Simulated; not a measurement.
Reactions of `C[SiH2]SB(O)O`.

Gas-phase electronic energies from the program, PBE0-D4/def2-TZVP geometries. CCSD(T)/CBS is the MP2 limit (def2-TZVPP, def2-QZVPP) plus CCSD(T) − MP2 in def2-TZVPP, frozen cores. One conformer a species, not always the lowest.

```
                                                              reaction  MP2/CBS(def2) (eV)
`C[SiH2]SB(O)O` + `[BH2][AlH][OH]` → `[BH2][AlH][O][SiH2]C` + `OB(O)S`               -0.39
     `C[SiH2]SB(O)O` + `C[SiH](S)Cl` → `C[SiH2]S[SiH](C)Cl` + `OB(O)S`               -0.02
           `C[SiH2]SB(O)O` + `O[SiH2]F` → `C[SiH2]O[SiH2]F` + `OB(O)S`               -0.37
                     `C[SiH2]SB(O)O` + `CCO` → `CCO[SiH2]C` + `OB(O)S`               -0.20
```

(1) Give the CCSD(T)/CBS values in the same order. (Best estimate.)

Largest T1 diagnostic: 0.012, for `OB(O)S`.

Answers

(1) The program gave: -0.44, -0.01, -0.42, -0.24 eV.

Wall times of runs on species here: PBE0-D4/def2-TZVP vibrational analysis (6 runs), 38 s to 4.7 min each. They ran on 2 to 4 threads of Arm Neoverse N1 or Arm Neoverse V1 (where recorded). Some shared hosts; development build.
